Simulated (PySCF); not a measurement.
C2H8FNSi2, SMILES N[SiH2]/C(F)=C\[SiH3]. Atoms are numbered in the order given.

```xyz
14

N      2.4913    -1.0150     0.4364
Si     1.1448    -0.7066    -0.6067
C      0.1184     0.8396    -0.1930
F      0.8510     1.9846    -0.3323
C     -1.1596     0.9395     0.2117
Si    -2.3439    -0.4889     0.4945
H      3.3257    -0.4399     0.3416
H      2.3247    -1.2336     1.4166
H      0.1981    -1.8498    -0.5330
H      1.6836    -0.5114    -1.9758
H     -1.5312     1.9584     0.3926
H     -1.7810    -1.4928     1.4409
H     -3.5915     0.0687     1.0828
H     -2.6917    -1.1929    -0.7715
```

Geometry optimised at TPSSh-D3(BJ)/def2-SVP. The structure was generated by enumeration; whether it is a known compound was not checked. The values are those of a single conformer.

Calculation: PBE0/def2-TZVP (PySCF).

Atomic charges (e):

```tsv
atom	meta-Löwdin	IAO	Löwdin
N1	-0.73	-0.86	-0.27
Si2	0.73	0.90	0.23
C3	0.06	0.02	-0.39
F4	-0.28	-0.29	0.15
C5	-0.40	-0.49	-0.31
Si6	0.47	0.61	0.25
H7	0.24	0.28	0.16
H8	0.24	0.27	0.16
H9	-0.10	-0.14	-0.01
H10	-0.10	-0.13	-0.02
H11	0.14	0.17	0.15
H12	-0.09	-0.12	-0.03
H13	-0.09	-0.11	-0.03
H14	-0.09	-0.12	-0.03
```

Computed Mayer and Wiberg (Löwdin basis) orders of the bonds:
| bond | Mayer | Wiberg |
|---|---|---|
| N1–Si2 | 1.19 | 1.55 |
| Si2–C3 | 0.90 | 1.03 |
| C3–F4 | 0.97 | 1.66 |
| C3–C5 | 1.85 | 2.06 |
| C5–Si6 | 0.97 | 1.16 |
| N1–H7 | 0.91 | 0.95 |
| N1–H8 | 0.91 | 0.95 |
| Si2–H9 | 0.95 | 0.89 |
| Si2–H10 | 0.96 | 0.91 |
| C5–H11 | 0.93 | 0.82 |
| Si6–H12 | 0.95 | 0.95 |
| Si6–H13 | 0.96 | 0.95 |
| Si6–H14 | 0.95 | 0.95 |
